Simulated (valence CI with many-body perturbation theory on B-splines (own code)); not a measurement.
# E1 line list for Mt CIII

Level of theory: valence CI with perturbative core correlation (CI+MBPT): five valence electrons over a frozen Dirac-Fock core [He], radial functions for each j: 11 s, 11 p, 10 d, 8 f, 5 g, 2 h, with the one-electron correlation potential Σ1 (screened to all orders), the two-electron term Σ2, the three-electron term Σ3, Breit, model QED; selected single and double excitations, second order for the rest, scaled by the run's own slope (own B-spline code, finite nucleus).

No measured spectrum was set against this ion. As an estimate, large intervals hold to a few tenths of a per cent, small ones and those within an open d or f shell to about a per cent. Among the levels kept, up to 4900 cm⁻¹ of a level comes from second order outside the variational space, and about a tenth of that is noise between levels of different J, which matters for small intervals.

Lines 151 to 200 of 600 in falling wavelength, among levels below 2589.6 Ry, chosen from the strongest by gf and those to the six lowest levels. Wavelengths and rates use the calculated energies. Electric multipoles are in the length gauge, E1 and E2 with the static RPA response of the core. Weak lines are less certain than strong ones. Lines between different terms over intervals too small for the method are left out, as are lines whose strength nearly cancels. The highest levels of a list are the least certain.

Levels are named by their leading jj configuration (3d3/2^4 stands for four electrons in 3d with j = 3/2), which in mixed levels can hold well under half, so a name can repeat and another be missing. Letters in brackets count levels of one name in rising energy.

```csv
λ vac (Å),Upper,Lower,A (s⁻¹),S (a.u.)
10.01,(2s^2 2p1/2^2 7s) J=1/2,(2s^2 2p1/2^2 6p1/2) J=1/2,6.79e+12,6.72e-03
9.989,(2s^2 2p1/2^2 4p3/2) J=3/2,(2s^2 2p1/2^2 4s) J=1/2,2.58e+13,5.08e-02
9.753,(2s^2 2p1/2^2 7p1/2) J=1/2,(2s^2 2p1/2^2 6s) J=1/2,1.42e+13,1.30e-02
8.551,(2s^2 2p1/2^2 6s) J=1/2,(2s 2p1/2^2 2p3/2 3d5/2) J=3/2 [b],6.20e+11,3.82e-04
8.147,(2s^2 2p1/2^2 6p1/2) J=1/2,(2s^2 2p1/2^2 5d3/2) J=3/2,3.89e+13,2.08e-02
8.120,(2s^2 2p1/2^2 6s) J=1/2,(2s^2 2p1/2^2 5p3/2) J=3/2,5.99e+13,3.16e-02
7.199,(2s^2 2p1/2^2 6p3/2) J=3/2,(2s^2 2p1/2^2 5d5/2) J=5/2,1.67e+13,1.23e-02
7.190,(2s^2 2p1/2^2 6d3/2) J=3/2,(2s^2 2p1/2^2 5f5/2) J=5/2,7.85e+12,5.76e-03
7.120,(2s^2 2p1/2^2 6d5/2) J=5/2,(2s^2 2p1/2^2 5f7/2) J=7/2,5.75e+12,6.15e-03
7.092,(2s^2 2p1/2^2 6f5/2) J=5/2,(2s^2 2p1/2^2 5g7/2) J=7/2,1.77e+12,1.87e-03
7.092,(2s^2 2p1/2^2 6f7/2) J=7/2,(2s^2 2p1/2^2 5g9/2) J=9/2,1.52e+12,2.14e-03
7.010,(2s^2 2p1/2^2 6h9/2) J=9/2,(2s^2 2p1/2^2 5g9/2) J=9/2,4.04e+12,6.88e-03
6.960,(2s^2 2p1/2^2 6h11/2) J=11/2,(2s^2 2p1/2^2 5g9/2) J=9/2,1.85e+14,3.69e-01
6.958,(2s^2 2p1/2^2 6g7/2) J=7/2,(2s^2 2p1/2^2 5f7/2) J=7/2,4.43e+12,5.89e-03
6.888,(2s^2 2p1/2^2 6d5/2) J=5/2,(2s^2 2p1/2^2 5f5/2) J=5/2,2.32e+11,2.24e-04
6.882,(2s^2 2p1/2^2 6g9/2) J=9/2,(2s^2 2p1/2^2 5f7/2) J=7/2,1.24e+14,1.99e-01
6.880,(2s^2 2p1/2^2 6h9/2) J=9/2,(2s^2 2p1/2^2 5g7/2) J=7/2,1.84e+14,2.96e-01
6.820,(2s^2 2p1/2^2 6f5/2) J=5/2,(2s^2 2p1/2^2 5d5/2) J=5/2,5.62e+12,5.28e-03
6.736,(2s^2 2p1/2^2 6g7/2) J=7/2,(2s^2 2p1/2^2 5f5/2) J=5/2,1.21e+14,1.47e-01
6.696,(2s^2 2p1/2^2 6f7/2) J=7/2,(2s^2 2p1/2^2 5d5/2) J=5/2,8.00e+13,9.48e-02
6.690,(2s^2 2p1/2^2 6p3/2) J=3/2,(2s^2 2p1/2^2 5d3/2) J=3/2,1.30e+12,7.68e-04
6.557,(2s^2 2p1/2^2 6d5/2) J=5/2,(2s 2p1/2^2 2p3/2 3d5/2) J=3/2 [b],5.13e+11,4.28e-04
6.552,(2s^2 2p1/2^2 6d3/2) J=3/2,(2s^2 2p1/2^2 5p3/2) J=3/2,9.07e+12,5.03e-03
6.391,(2s^2 2p1/2^2 6g7/2) J=7/2,(2s 2p1/2^2 2p3/2 3d5/2) J=5/2 [b],4.84e+11,4.99e-04
6.362,(2s^2 2p1/2^2 6f5/2) J=5/2,(2s^2 2p1/2^2 5d3/2) J=3/2,7.28e+13,5.55e-02
6.300,(2s^2 2p1/2^2 6d5/2) J=5/2,(2s^2 2p1/2^2 5p3/2) J=3/2,4.35e+13,3.22e-02
6.248,(2s^2 2p1/2^2 6g9/2) J=9/2,(2s 2p1/2^2 2p3/2 3d5/2) J=7/2 [b],1.15e+12,1.38e-03
5.875,(2s^2 2p1/2^2 6s) J=1/2,(2s^2 2p1/2^2 5p1/2) J=1/2,1.47e+13,2.93e-03
5.736,(2s^2 2p1/2^2 6p1/2) J=1/2,(2s^2 2p1/2^2 5s) J=1/2,3.25e+13,6.05e-03
5.637,(2s^2 2p1/2^2 6p1/2) J=1/2,(2s 2p1/2^2 2p3/2 3p3/2) J=1/2 [b],3.73e+12,6.60e-04
5.077,(2s^2 2p1/2 2p3/2 3d3/2) J=5/2 [b],(2s 2p1/2^2 2p3/2 3s) J=3/2 [b],3.76e+11,1.46e-04
5.008,(2s^2 2p1/2^2 6d3/2) J=3/2,(2s^2 2p1/2^2 5p1/2) J=1/2,1.31e+13,3.24e-03
4.973,(2s^2 2p1/2^2 6p3/2) J=3/2,(2s^2 2p1/2^2 5s) J=1/2,3.50e+12,8.50e-04
4.471,(2s^2 2p1/2^2 7p1/2) J=1/2,(2s^2 2p1/2^2 5d3/2) J=3/2,1.93e+13,1.70e-03
4.450,(2s^2 2p1/2^2 7s) J=1/2,(2s^2 2p1/2^2 5p3/2) J=3/2,3.07e+13,2.67e-03
4.394,(2s 2p1/2^2 2p3/2 3p3/2) J=1/2 [b],(2s^2 2p1/2^2 4p3/2) J=3/2,1.80e+13,1.51e-03
4.387,(2s 2p1/2^2 2p3/2 3p3/2) J=3/2 [a],(2s 2p1/2^2 2p3/2 3s) J=3/2 [b],1.30e+12,2.17e-04
4.370,(2s^2 2p1/2^2 5p1/2) J=1/2,(2s^2 2p1/2^2 4d3/2) J=3/2,8.31e+13,6.85e-03
4.350,(2s 2p1/2^2 2p3/2 3p3/2) J=3/2 [a],(2s 2p1/2^2 2p3/2 3s) J=1/2,1.15e+12,1.86e-04
4.341,(2s 2p1/2^2 2p3/2 3p3/2) J=5/2 [a],(2s 2p1/2^2 2p3/2 3s) J=3/2 [b],5.72e+12,1.39e-03
4.336,(2s^2 2p1/2^2 5s) J=1/2,(2s^2 2p1/2^2 4p3/2) J=3/2,1.34e+14,1.08e-02
4.322,(2s 2p1/2^2 2p3/2 3p3/2) J=1/2 [a],(2s 2p1/2^2 2p3/2 3s) J=3/2 [b],1.08e+13,8.58e-04
4.316,(2s^2 2p1/2 2p3/2 3d5/2) J=1/2,(2s^2 2p1/2^2 4p3/2) J=3/2,2.69e+12,2.13e-04
4.312,(2s^2 2p1/2 2p3/2 3d3/2) J=3/2 [a],(2s^2 2p1/2 2p3/2 3p1/2) J=3/2 [b],6.40e+12,1.01e-03
4.288,(2s^2 2p1/2 2p3/2 3d3/2) J=1/2 [a],(2s^2 2p1/2 2p3/2 3p1/2) J=3/2 [b],3.28e+12,2.55e-04
4.285,(2s 2p1/2^2 2p3/2 3p3/2) J=1/2 [a],(2s 2p1/2^2 2p3/2 3s) J=1/2,8.18e+12,6.35e-04
4.270,(2s^2 2p1/2 2p3/2 3d3/2) J=5/2 [b],(2s^2 2p1/2 2p3/2 3p1/2) J=3/2 [b],4.33e+13,9.98e-03
4.261,(2s^2 2p1/2 2p3/2 3d3/2) J=3/2 [b],(2s^2 2p1/2 2p3/2 3p1/2) J=3/2 [b],3.98e+13,6.07e-03
4.233,(2s^2 2p1/2 2p3/2 3d3/2) J=1/2 [b],(2s^2 2p1/2 2p3/2 3p1/2) J=3/2 [b],4.63e+13,3.47e-03
4.184,(2s 2p1/2^2 2p3/2 3d3/2) J=5/2 [a],(2s 2p1/2^2 2p3/2 3p1/2) J=3/2 [a],3.45e+13,7.47e-03
```

A run of the calculation behind this took 88 s of wall time on one thread of Arm Neoverse V1. The host was shared, so the time is rough.
